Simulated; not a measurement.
Start from `CB(Br)C=S` and change one atom or group to get `CB(Cl)Br`.

PBE0-D4/def2-TZVP geometries, multiplicity 1. Each molecule was computed in one conformer, which needn't be the lowest.

Scalar relativity is left out up to krypton. Spin–orbit coupling is left out; it splits and shifts lone-pair levels of the heavy atoms by tenths of an eV.

| property | `CB(Br)C=S` |
| --- | --- |
| LUMO energy (B3LYP/def2-TZVPP) / eV | -3.15 |
| size of the dipole moment (B3LYP/def2-TZVPP) / D | 1.56 |
| HOMO energy (PBE/def2-TZVPP) / eV | -5.48 |
| size of the dipole moment (PBE/def2-TZVPP) / D | 1.49 |
| LUMO energy (PBE/def2-TZVPP) / eV | -3.85 |
| HOMO–LUMO gap (PBE0/def2-TZVPP) / eV | 3.73 |

(1) Give the same properties after the change, and the shifts. (Best estimate.)

Results:

(1) The program gave:
| property | `CB(Cl)Br` | shift |
| --- | --- | --- |
| LUMO energy (B3LYP/def2-TZVPP) / eV | -1.56 | 1.59 |
| size of the dipole moment (B3LYP/def2-TZVPP) / D | 1.41 | -0.15 |
| HOMO energy (PBE/def2-TZVPP) / eV | -7.07 | -1.59 |
| size of the dipole moment (PBE/def2-TZVPP) / D | 1.35 | -0.14 |
| LUMO energy (PBE/def2-TZVPP) / eV | -2.32 | 1.53 |
| HOMO–LUMO gap (PBE0/def2-TZVPP) / eV | 6.99 | 3.26 |

With PBE0 the HOMO falls by 1.67 eV and the LUMO rises by 1.59 eV, so the gap widens by about 3.26 eV. PBE moves the HOMO by -1.59 eV and ωB97M-V by -1.70 eV. Dipoles are sizes alone; their direction can turn.

Positive LUMOs are unbound, so they and the gaps depend on the basis.

B3LYP here is the variant with VWN-RPA as its local correlation; programs differ in this.

Wall-clock times of runs on species here (7 to 9 atoms): PBE0-D4/def2-TZVPP single point (2 runs), 3.9 to 4.9 s each; B97M-V/def2-TZVPP single point (2 runs), 12 to 13 s each; wB97M-V/def2-TZVPP single point (2 runs), 16 s each; PBE0-D4/def2-TZVP relaxation (2 runs), 39 s to 1.8 min each; PBE0-D4/def2-TZVP vibrational analysis (2 runs), 3 to 3.1 min each. They ran on 2 to 4 threads of Arm Neoverse V1 (where recorded). Some hosts were shared, and the program was a development build.
